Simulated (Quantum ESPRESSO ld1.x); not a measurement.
Q: All-electron atom: Cm in [Rn] 5f7 6d1 7s2. Calculated with ld1.x of Quantum ESPRESSO 7.5: scalar-relativistic Kohn-Sham, LDA (Slater exchange, Gunnarsson-Lundqvist correlation), spin-unpolarised, spherical densities, point nucleus. Some entries of the table are withheld. Estimate them.

orbital  occ.  eigenvalue (Ry)  <r^2> (bohr^2)  r(max) (bohr)
1s          2         -9473.37       0.0002311       0.007493
2s          2         -1801.00        0.003434        0.04514
2p          6         -1471.48        0.003150        0.03910
3s          2         -461.125         0.02202         0.1282
3p          6         -370.682         0.02406         0.1321
3d         10         -297.702         0.02010         0.1082
4s          2              (1)          0.1007         0.2847
4p          6         -91.1090          0.1191         0.3067
4d         10         -63.3797          0.1292         0.3093
4f         14         -34.6153          0.1250         0.2660
5s          2         -27.5437          0.4191         0.5843
5p          6         -18.2063          0.5375         0.6520
5d         10         -8.91631          0.7346         0.7313
6s          2              (2)           2.012          1.229
6p          6         -1.93682           3.191          1.482
5f          7         -0.52833           1.875         0.9182
7s          2         -0.35725           16.08          3.204
6d          1         -0.17348           11.90            (3)
7p          0              (4)           37.47          4.716

A: 
(1) 4s eigenvalue (Ry): -120.576
(2) 6s eigenvalue (Ry): -4.15599
(3) 6d r(max) (bohr): 2.251
(4) 7p eigenvalue (Ry): -0.09267

Time and hardware: the run behind this took 1.9 s (wall time) on one thread (processor not recorded).
